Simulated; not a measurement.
Db I, 105 electrons, occupied as [Rn] 5f14 6d4 7s1 (not the ground configuration).

Calculated with a radial shooting solver on a logarithmic mesh with Libxc functionals: Dirac Kohn-Sham, BLYP, spin-unpolarised, spherical densities, finite nucleus; open shells are shared between the two j in proportion to 2j + 1; Fermi nuclear charge, rms radius 5.96 fm (estimated from 0.836 A^(1/3) + 0.57 fm).

Energy parts (Ry):
| part | energy |
|---|---|
| total | -79441.2662 |
| kinetic | 106252.7315 |
| electron-nucleus | -213416.2231 |
| Hartree | 28959.8004 |
| exchange-correlation | -1237.5750 |

Orbitals (lengths in bohr, moments of r in powers of bohr; r(90%) holds 90 % of the orbital's charge):
orbital,occ.,eigenvalue (Ry),<r>,r(90%)
1s1/2,2,-11839.59,0.01106,0.0208
2s1/2,2,-2332.653,0.04547,0.0729
2p1/2,2,-2265.093,0.03592,0.0621
2p3/2,4,-1708.479,0.04809,0.0783
3s1/2,2,-612.7450,0.1195,0.177
3p1/2,2,-580.5393,0.1111,0.169
3p3/2,4,-447.9679,0.1328,0.199
3d3/2,4,-397.4320,0.1136,0.177
3d5/2,6,-373.0311,0.1197,0.185
4s1/2,2,-167.8700,0.2570,0.368
4p1/2,2,-152.5211,0.2531,0.367
4p3/2,4,-115.7559,0.2937,0.424
4d3/2,4,-91.67997,0.2862,0.423
4d5/2,6,-85.36553,0.2974,0.438
4f5/2,6,-53.65405,0.2781,0.425
4f7/2,8,-51.85079,0.2835,0.433
5s1/2,2,-40.13672,0.5161,0.727
5p1/2,2,-33.56498,0.5283,0.750
5p3/2,4,-23.61605,0.6118,0.868
5d3/2,4,-14.02093,0.6597,0.955
5d5/2,6,-12.57142,0.6871,0.995
6s1/2,2,-6.02826,1.115,1.58
6p1/2,2,-3.94351,1.223,1.76
6p3/2,4,-2.28900,1.498,2.17
5f5/2,6,-1.74693,0.8899,1.39
5f7/2,8,-1.50216,0.9173,1.43
7s1/2,1,-0.44533,3.182,4.71
6d3/2,1.6,-0.22902,2.490,4.02
6d5/2,2.4,-0.15204,2.811,4.63

The highest occupied level is 6d5/2 at -2.069 eV. The density falls to 0.001 e/bohr^3 at r = 4.92 bohr. Summed over all electrons, <r^2> = 88.76 bohr^2, which gives a Langevin (diamagnetic) susceptibility term of -70.3 x 10^-6 cm^3/mol. The electron density at the nucleus is 1.878e+07 e/bohr^3.

Run on one thread of a shared host, so times are rough (Arm Neoverse V2): 0.21 s of CPU time, 0.21 s wall, 16 iterations on 2440 mesh points.
